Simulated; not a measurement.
Results at the PBE0-D4/def2-TZVP geometry: HOMO energy (ωB97M-V/def2-TZVPP) -10.35 eV; LUMO energy (B3LYP/def2-TZVPP) 0.64 eV; HOMO–LUMO gap (PBE/def2-TZVPP) 6.56 eV.

Each molecule was computed in one conformer, which needn't be the lowest.

(1) Which molecule gave them?
A. `Cl[SiH](Cl)I`
B. `C#C[Si](C)(C)Cl`
C. `C[Si](C)(N)O`
D. `CO[SiH](N)F`

Results:

(1) D. The others give `Cl[SiH](Cl)I`: -10.26, -1.34, 5.00; `C[Si](C)(N)O`: -9.63, 0.42, 5.78; `C#C[Si](C)(C)Cl`: -10.44, -0.40, 5.81.

B3LYP here is the variant with VWN-RPA as its local correlation; programs differ in this.

Wall times of runs on species here: PBE0-D4/def2-TZVP vibrational analysis (2 runs), 73 to 87 s each. They ran on 2 to 4 threads (processor not recorded). Development build of the program.
